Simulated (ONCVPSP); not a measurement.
# Pseudopotentials across the periodic table

Generated with ld1.x 7.5 (TM, RRKJ, ultrasoft, PAW), atompaw 4.2 or ONCVPSP 4.0.1. The cutoff is in Ry: for ld1.x and atompaw files where the sum of valence levels is converged to 10 mRy in a Bessel basis, for ONCV files where the hardest occupied wave has 1 mHa per electron of residual kinetic energy. The error is the largest all-electron minus pseudo excitation energy over each file’s own four to seven test configurations (ionisations up to +4, promotions, holes and added fractions of an electron), all of which were solved. The labels leave out finer settings (local radius, basis sizes, second energies), which also bear on the numbers. Spin-polarised tests are not counted. The rows are a selection from randomly drawn settings: files with unsolved tests, undetermined cutoffs or missed reference levels are left out.

A true bound ghost makes a file unfit for plane-wave use even where its test errors are small: the radial tests pick states by their node count and pass the ghost by.

```csv
element,potential,cutoff (Ry),largest error (meV),bound ghosts
C,"ONCV, PBE, non-relativistic, rc 0.95/1.80 (sp), local s, core correction no, reference 2s2 2p2, qcut 5.8/8.7, projectors 0/3",40,+441,none
Cd,"ONCV, PBE, scalar-relativistic, rc 1.40/1.50/1.25 (spd), local smoothed, core correction no, reference 4s2 4p6 4d10 5s1.5 5p0.5, qcut 7.6/6.7/8.2, projectors 2/3/3",68,-4.8,d
Te,"ONCV, PBE, scalar-relativistic, rc 1.10/1.45/1.15 (spd), local smoothed, core correction yes, reference 4s2 4p6 4d10 5s2 5p2, qcut 8.4/12/16, projectors 2/2/2",119,-6.9,none
Pr,"ONCV, LDA (Perdew-Zunger), scalar-relativistic, rc 2.75/2.85/2.50 (spd), local smoothed, core correction yes, reference 5s2 5p6 5d1 6s1.5 6p0.5, qcut 5.1/4.1/4.3, projectors 2/2/2",14,-4.3,none
Eu,"ONCV, PBE, scalar-relativistic, rc 2.25/2.95/2.30 (spd), local smoothed, core correction yes, reference 5s2 5p6 5d1 6s1.75 6p0.25, qcut 6.9/5.6/4.4, projectors 2/2/3",25,+12,none
Gd,"ONCV, PBE, scalar-relativistic, rc 3.60/3.45/3.35 (spd), local smoothed, core correction yes, reference 5d2 6s1, qcut 1.8/2.9/5.6, projectors 2/2/1",15,-590,none
Tb,"ONCV, LDA (Perdew-Wang 92), fully relativistic, rc 2.05/2.40/3.75 (spd), local smoothed, core correction yes, reference 5s2 5p6 5d1.5 6s1.5, qcut 7.6/4.9/4.5, projectors 2/1/1",34,+104,none
Th,"ONCV, PBEsol, scalar-relativistic, rc 2.65/2.40/3.95/3.55 (spdf), local smoothed, core correction yes, reference 6s2 6p6 6d2 7s2, qcut 3.5/5.3/4.1/3.4, projectors 2/3/1/2",20,+841,none
```

(1) Fill in the row for Lu: ONCV, PBE, scalar-relativistic, rc 2.15/2.30/3.05/0.85 (spdf), local f, core correction no, reference 4f13.5 5s2 5p6 5d1.5 6s2, qcut 7.3/5/4.3/23.1, projectors 2/2/2/0.

Results:

(1) cutoff 407 Ry, largest error -85 meV, bound ghosts: s, p, d.

Run times: 9 timed runs behind this took 2.1 to 8.2 s of wall time each (median 5.9 s), on one thread (processor not recorded).
